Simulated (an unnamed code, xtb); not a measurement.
## Relative energy of two isomers of C5H5NSi

Structure X: `N#CC1=CC=C[SiH2]1`, a singlet. Structure Y: `N#C[SiH]1C=CC=C1`, a singlet. Both are isolated molecules in the gas phase, relaxed with PBE0-D3(BJ)/def2-SVP.

Question: Which of the two would you expect CCSD(T)/def2-SVP + ΔMP2/def2-TZVPP electronic energies to favour?

Answer: Structure Y; the calculation gives E(Y) − E(X) = −33.8 kJ/mol.

The same difference at several levels:

```tsv
level	geometry	E(Y) − E(X) (kJ/mol)	departure from the last row (kJ/mol)	job, with rough time for the two
GFN2-xTB	GFN2-xTB	+73.5	+107.2	optimisation
HF/STO-3G	GFN2-xTB	−42.1	−8.3	single point, 0.4 s
r2SCAN-D4/def2-SVP	GFN2-xTB	−11.4	+22.4	single point, 3 s
PBE0-D3(BJ)/def2-SVP	PBE0-D3(BJ)/def2-SVP	−12.3	+21.5	optimisation, 39 s
HF/def2-SVP	PBE0-D3(BJ)/def2-SVP	−28.5	+5.2	part of the CCSD(T) run
MP2/def2-SVP	PBE0-D3(BJ)/def2-SVP	−19.8	+14.0	part of the CCSD(T) run
CCSD(T)/def2-SVP	PBE0-D3(BJ)/def2-SVP	−20.9	+12.8	single point
CCSD(T)/def2-SVP + ΔMP2/def2-TZVPP	PBE0-D3(BJ)/def2-SVP	−33.8		single point, 47 s
```

As drawn, Y has 1 C–Si, 1 C–H in place of 1 C–C, 1 Si–H.

GFN2-xTB puts the two in the other order. The largest departure from CCSD(T)/def2-SVP + ΔMP2/def2-TZVPP is that of GFN2-xTB, 107.2 kJ/mol. The last row adds to CCSD(T) the change of the MP2 difference between the two basis sets, here −12.8 kJ/mol, a large step that makes the value less sure.

With thermal terms from frequencies at re-optimised GFN2-xTB minima (ideal gas, soft modes damped towards free rotors, one conformer each, 298.15 K, 1 atm): on the last row, ΔE + ΔZPE = −28.3, ΔH = −27.9, ΔG = −29.8 kJ/mol.

The correlated steps freeze 11 core orbitals. Programs: unnamed code, xtb 6.7.1; the last row on 2 threads of Intel(R) Xeon(R) 6975P-C (Granite Rapids) on a shared host.
